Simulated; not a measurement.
Reaction (substitution at a C–C bond): `C#CCCS` + `[SiH3][SiH2]S` → `[SiH3][SiH2]SCS` + `C#CC`

Computed with an electronic-structure code on PBE0-D4/def2-TZVP structures; ΔE is electronic, products minus reactants. CBS: MP2 limit from def2 TZ/QZ plus the TZ coupled-cluster correction, frozen cores. This one scheme is used for every species. Functionals use def2-TZVPP. HSE06 is defined as in plane-wave codes. One conformer a species, not always the lowest.

| level | ΔE (kJ/mol) | difference from CCSD(T)/CBS |
| --- | --- | --- |
| r2SCANh-D4 | 7.0 | -2.7 |
| r2SCAN0-D4 | 8.6 | -1.1 |
| HSE06-D4 | 4.9 | -4.8 |
| B2PLYP | 12.4 | 2.7 |
| LC-ωPBE | 14.0 | 4.3 |
| HF/def2-SVP | 25.7 | 16.0 |
| CCSD(T)/def2-SVP | 17.7 | 8.0 |
| MP2/def2-TZVPP | 11.3 | 1.6 |
| HF/CBS(def2) | 25.8 | 16.1 |
| MP2/CBS(def2) | 7.1 | -2.6 |
| CCSD(T)/CBS | 9.7 | 0 |

Largest T1 diagnostic among the species: 0.012.

From r2SCAN to r2SCAN0 (25 % exact exchange), in def2-TZVPP and without D4, ΔE moves by +3.0 kJ/mol. At CCSD(T), def2-SVP lies +8.0 kJ/mol from the extrapolated value and def2-TZVPP +4.2 kJ/mol.

CCSD(T)/CBS has its own doubt, a few kJ/mol and more with outer-core shells, so smaller differences from it don't rank the levels.

Wall-clock times of runs on species here (7 to 13 atoms): LC-wPBE/def2-TZVPP single point (4 runs), 0.75 to 3.4 s each; PBE0-D4/def2-TZVP vibrational analysis (4 runs), 21 s to 3.2 min each. They ran on 2 to 4 threads of Arm Neoverse V1 or Intel Xeon Platinum 8581C (where recorded). Some hosts were shared, and the program was a development build.
